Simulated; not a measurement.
Reactions of H$_{6}$O$_{3}$SSi$_{2}$ (`O[SiH2]S[SiH](O)O`).

Isolated molecules relaxed with PBE0-D4/def2-TZVP; ΔE leaves out vibrations. CBS: MP2 limit from def2 TZ/QZ plus the TZ coupled-cluster correction, frozen cores. This one scheme is used for every species. Functionals use def2-TZVPP. For As, Ge outer-core shells are correlated without core-valence functions, which leaves a few kJ/mol of doubt a bond. Scalar relativity is left out up to krypton. Each species was taken in one conformer, which may not be the lowest.

```
                                                                        reaction  CCSD(T)/CBS(def2) (kJ/mol)
               `O[SiH2]S[SiH](O)O` + `CC(O)=S` → `CC(=S)O[SiH2]O` + `O[SiH](O)S`                           ?
               `O[SiH2]S[SiH](O)O` + `[SiH3]S` → `O[SiH](O)S[SiH3]` + `O[SiH2]S`                           4
             `O[SiH2]S[SiH](O)O` + `O[SiH2]S` → `O[SiH2]O[SiH2]S` + `O[SiH](O)S`                         -48
`O[SiH2]S[SiH](O)O` + `[NH2][GeH2][OH]` → `O[SiH2][NH][GeH2][OH]` + `O[SiH](O)S`                          -5
                           `O[SiH2]S[SiH](O)O` + H–F → `O[SiH](O)F` + `O[SiH2]S`                           ?
                     `O[SiH2]S[SiH](O)O` + SiH₄ → `O[SiH](O)[SiH3]` + `O[SiH2]S`                           ?
         `O[SiH2]S[SiH](O)O` + `C[SiH](F)S` → `C[SiH](F)S[SiH](O)O` + `O[SiH2]S`                          -3
                `O[SiH2]S[SiH](O)O` + `N[AsH2]` → `O[SiH](O)S[SiH3]` + `N[AsH]O`                          96
                       `O[SiH2]S[SiH](O)O` + `CCN` → `NC[SiH](O)O` + `CS[SiH2]O`                         103
                     `O[SiH2]S[SiH](O)O` + `N#CN` → `N#CN[SiH2]O` + `O[SiH](O)S`                          10
```

(1) Fill in the missing values. (Estimate.)

Largest T1 diagnostic: 0.017, for `CC(O)=S`.

Results:

(1) The program gave: `O[SiH2]S[SiH](O)O` + `CC(O)=S` → `CC(=S)O[SiH2]O` + `O[SiH](O)S`: +6.6 kJ/mol; `O[SiH2]S[SiH](O)O` + H–F → `O[SiH](O)F` + `O[SiH2]S`: -83.1 kJ/mol; `O[SiH2]S[SiH](O)O` + SiH₄ → `O[SiH](O)[SiH3]` + `O[SiH2]S`: +92.1 kJ/mol.

Wall-clock times of runs on species here (2 to 14 atoms): PBE0-D4/def2-TZVPP single point (23 runs), 0.15 to 6 s each on 2 to 4 threads, plus one NVIDIA H100 GPU for 4 of the runs; PBE0-D4/def2-TZVP vibrational analysis (18 runs), 1.2 s to 5.7 min each on 2 to 4 threads, plus one NVIDIA H100 GPU for one of the runs. They ran on various AMD EPYC, Arm Neoverse and Intel Xeon processors (where recorded). Some hosts and some GPUs were shared with other jobs. The program was a development build.
